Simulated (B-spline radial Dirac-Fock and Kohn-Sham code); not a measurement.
Lr⁵⁹⁺: scattering cross sections and density moments

System: the Lr⁵⁹⁺ ion, [Kr] 4d8.

The computed values come from a radial B-spline solver: Dirac-Fock densities.

| Quantity | Value |
| --- | --- |
| Sum of ⟨r⟩ | 6.813 bohr |
| Sum of ⟨r²⟩ | 1.612 bohr² |
| Sum of ⟨1/r⟩ | 856.03 per bohr |
| Langevin diamagnetic susceptibility | -1.28 × 10⁻⁶ cm³/mol |
| Lamb shielding (α²/3)Σ⟨1/r⟩ | 15190 ppm |

Coherent scattering is the Thomson cross section weighted by f₀², without anomalous dispersion; incoherent scattering is Klein-Nishina weighted by S. The Lamb formula is the non-relativistic shielding expression. Electron correlation is left out. A dash stands where the photon energy is too low for the impulse approximation behind that column.

```
hν (keV)  coherent (b)  incoherent (b)  incoherent per electron (b)
       1          1286               –                            –
       5          1234               –                            –
  8.0478          1155               –                            –
      10          1093               –                            –
 17.4793         833.1               –                            –
      50         282.8           11.01                        0.250
     100         103.1           14.18                        0.322
     500         6.558           11.83                        0.269
```

Incoherent scattering overtakes coherent scattering between 100 and 500 keV.
